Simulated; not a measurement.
Basis sets compared for CuCp(PH3) (C5H8CuP). Charge 0, multiplicity 1. Geometry r2SCAN-D4/def2-SVP. The program on 2 threads of AMD EPYC 7R13 on a shared host and a share (18 GiB) of an NVIDIA H100 80GB HBM3; times are rough, and most runs start from earlier orbitals.

```xyz
15

Cu   -0.3441   -0.3360    0.1850
C     0.5768    1.6424    0.3941
C    -0.0343    1.5465   -0.8939
C     0.6065    0.4883   -1.6090
C     1.6140   -0.0694   -0.7629
C     1.5956    0.6439    0.4749
H     0.3267    2.3672    1.1699
H    -0.8327    2.1853   -1.2738
H     0.3834    0.1780   -2.6306
H     2.2945   -0.8804   -1.0255
H     2.2593    0.4725    1.3234
P    -1.7454   -1.7027    0.9592
H    -1.8829   -3.0082    0.4025
H    -3.1386   -1.3991    0.9681
H    -1.6789   -2.1285    2.3184
```

The 6-31G sets use Cartesian d functions.

Binding counts from free atoms (Cu doublet, C triplet, H doublet, P quartet) in the same basis, without a counterpoise term.

```json
{"level": "HF/STO-3G", "functions": "60", "energy (Eh)": "-2148.6392", "HOMO (eV)": "-0.60", "LUMO (eV)": "7.17", "binding per atom (eV)": "–", "wall time": "0.8 s"}
{"level": "HF/6-31G", "functions": "103", "energy (Eh)": "-2173.1831", "HOMO (eV)": "-7.27", "LUMO (eV)": "2.92", "binding per atom (eV)": "2.82", "wall time": "1.5 s"}
{"level": "PBE-D4/def2-SVP", "functions": "159", "energy (Eh)": "-2176.0891", "HOMO (eV)": "-4.48", "LUMO (eV)": "-0.57", "binding per atom (eV)": "4.32", "wall time": "3.2 s"}
{"level": "PBE-D4/def2-TZVP", "functions": "285", "energy (Eh)": "-2176.6668", "HOMO (eV)": "-4.75", "LUMO (eV)": "-0.83", "binding per atom (eV)": "4.25", "wall time": "6.5 s"}
{"level": "PBE0-D4/def2-SVP", "functions": "159", "energy (Eh)": "-2176.1455", "HOMO (eV)": "-5.50", "LUMO (eV)": "0.13", "binding per atom (eV)": "4.23", "wall time": "4.7 s"}
{"level": "PBE0-D4/def2-TZVP", "functions": "285", "energy (Eh)": "-2176.7099", "HOMO (eV)": "-5.71", "LUMO (eV)": "0.01", "binding per atom (eV)": "4.16", "wall time": "6 s"}
{"level": "ωB97X-V/def2-TZVP", "functions": "285", "energy (Eh)": "-2177.0396", "HOMO (eV)": "-7.84", "LUMO (eV)": "1.67", "binding per atom (eV)": "4.14", "wall time": "8.5 s"}
```

Question: Estimate the rows for PBE-D4/def2-TZVPD, PBE0-D4/def2-TZVPD, ωB97X-V/def2-TZVPD.

Answer: 
```tsv
level	functions	energy (Eh)	HOMO (eV)	LUMO (eV)	binding per atom (eV)	wall time
PBE-D4/def2-TZVPD	348	-2176.6698	-4.80	-0.96	4.25	4.5 s
PBE0-D4/def2-TZVPD	348	-2176.7122	-5.75	-0.31	4.17	6 s
ωB97X-V/def2-TZVPD	348	-2177.0416	-7.86	1.14	4.14	6 s
```
